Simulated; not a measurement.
`CO[Si](O)(O)O` + `[OH][AlH2]` → `O[Si](O)(O)[O][AlH2]` + CH₃OH  (ligand exchange at the Si–O bond)

Isolated molecules relaxed with PBE0-D4/def2-TZVP; ΔE leaves out vibrations. CCSD(T)/CBS adds triple-zeta CCSD(T) − MP2 to the extrapolated MP2 energy (def2 sets, frozen cores). This one scheme is used for every species. DFT in def2-TZVPP. HSE06 is defined as in plane-wave codes. One conformer a species, not always the lowest.

Question: Is it downhill or uphill in electronic energy at CCSD(T)/CBS, and by how much? (Estimate.)

Answer: the program gave: Downhill: ΔE = -28.8 kJ/mol.

Question: What do these levels give: HSE06-D4, ωB97X-V, PBE-QIDH, BLYP, r2SCAN, RPA@PBE/def2-TZVPP, HF/def2-SVP, CCSD/def2-SVP, CCSD(T)/def2-SVP, HF/def2-TZVPP, MP2/def2-TZVPP, SCS-MP2/def2-TZVPP? (Estimate.)

Answer: the program gave: HSE06-D4 -28.4, ωB97X-V -27.3, PBE-QIDH -29.6, BLYP -25.8, r2SCAN -26.6, RPA@PBE/def2-TZVPP -28.1, HF/def2-SVP -43.9, CCSD/def2-SVP -33.0, CCSD(T)/def2-SVP -31.2, HF/def2-TZVPP -37.9, MP2/def2-TZVPP -27.1, SCS-MP2/def2-TZVPP -28.7 kJ/mol.

Largest T1 diagnostic among the species: 0.012.

In def2-TZVPP, CCSD(T) changes the Hartree–Fock value by +9.0 kJ/mol (the triples alone add +1.6 kJ/mol) and MP2 changes it by +10.8 kJ/mol. From BLYP to BHLYP (50 % exact exchange), in def2-TZVPP and without D4, ΔE moves by −6.4 kJ/mol. Leaving LDA and LC-ωPBE aside and taking each functional with its dispersion term where it has one, the values, not all of them listed here, spread over 9.9 kJ/mol, from BHLYP-D4 to revPBE-D4.

Wall-clock times of runs on species here (5 to 12 atoms): revPBE-D4/def2-TZVPP single point (4 runs), 0.5 to 3.7 s each; BHLYP-D4/def2-TZVPP single point (4 runs), 0.86 to 8.6 s each; wB97X-V/def2-TZVPP single point (4 runs), 2.2 to 18 s each; CCSD(T)/def2-TZVPP single point (4 runs), 2.9 s to 8.5 min each. They ran on 2 to 4 threads of AMD EPYC or Arm Neoverse V2 (where recorded). Some hosts were shared, and the program was a development build.
